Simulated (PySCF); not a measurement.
C4H5FSi. Atoms are numbered in the order given.

```xyz
11

C     -1.0204    -2.6712     0.0000
C      0.0134    -2.0398     0.0000
C      1.2074    -1.2347     0.0000
C      1.1512     0.1088     0.0000
Si    -0.4793     1.0238     0.0000
F     -0.1321     2.6192     0.0000
H     -1.9342    -3.2399     0.0000
H      2.1641    -1.7711     0.0000
H      2.0942     0.6688     0.0000
H     -1.2676     0.7286     1.2244
H     -1.2676     0.7286    -1.2244
```

Coordinates come from a ωB97X-D3(BJ)/def2-SVP optimisation. The structure was generated by enumeration; whether it is a known compound was not checked. Other conformers were not sampled.

Calculation: PBE/def2-TZVP (PySCF).

ESP charges are fitted to the potential on shells at 1.4 to 2.0 van der Waals radii. Atomic charges (e):

| atom | IAO | Löwdin | Mulliken | ESP fit | meta-Löwdin |
|---|---|---|---|---|---|
| C1 | -0.22 | -0.07 | -0.11 | -0.50 | -0.19 |
| C2 | -0.03 | -0.10 | -0.01 | 0.20 | -0.03 |
| C3 | -0.13 | -0.17 | -0.20 | -0.24 | -0.09 |
| C4 | -0.43 | -0.25 | -0.20 | -0.21 | -0.35 |
| Si5 | 1.05 | 0.21 | 0.46 | 0.48 | 0.89 |
| F6 | -0.53 | -0.01 | -0.30 | -0.26 | -0.49 |
| H7 | 0.21 | 0.13 | 0.17 | 0.33 | 0.18 |
| H8 | 0.17 | 0.16 | 0.13 | 0.18 | 0.14 |
| H9 | 0.17 | 0.15 | 0.13 | 0.16 | 0.14 |
| H10 | -0.13 | -0.03 | -0.03 | -0.07 | -0.10 |
| H11 | -0.13 | -0.03 | -0.03 | -0.07 | -0.10 |

Computed Mayer and Wiberg (Löwdin basis) orders of the bonds:
```json
[
 {"bond": "C1–C2", "Mayer": "2.59", "Wiberg": "2.87"},
 {"bond": "C2–C3", "Mayer": "1.25", "Wiberg": "1.34"},
 {"bond": "C3–C4", "Mayer": "1.80", "Wiberg": "1.99"},
 {"bond": "C4–Si5", "Mayer": "1.00", "Wiberg": "1.11"},
 {"bond": "Si5–F6", "Mayer": "1.11", "Wiberg": "1.71"},
 {"bond": "C1–H7", "Mayer": "1.00", "Wiberg": "0.91"},
 {"bond": "C3–H8", "Mayer": "0.94", "Wiberg": "0.81"},
 {"bond": "C4–H9", "Mayer": "0.92", "Wiberg": "0.83"},
 {"bond": "Si5–H10", "Mayer": "0.92", "Wiberg": "0.92"},
 {"bond": "Si5–H11", "Mayer": "0.92", "Wiberg": "0.92"}
]
```
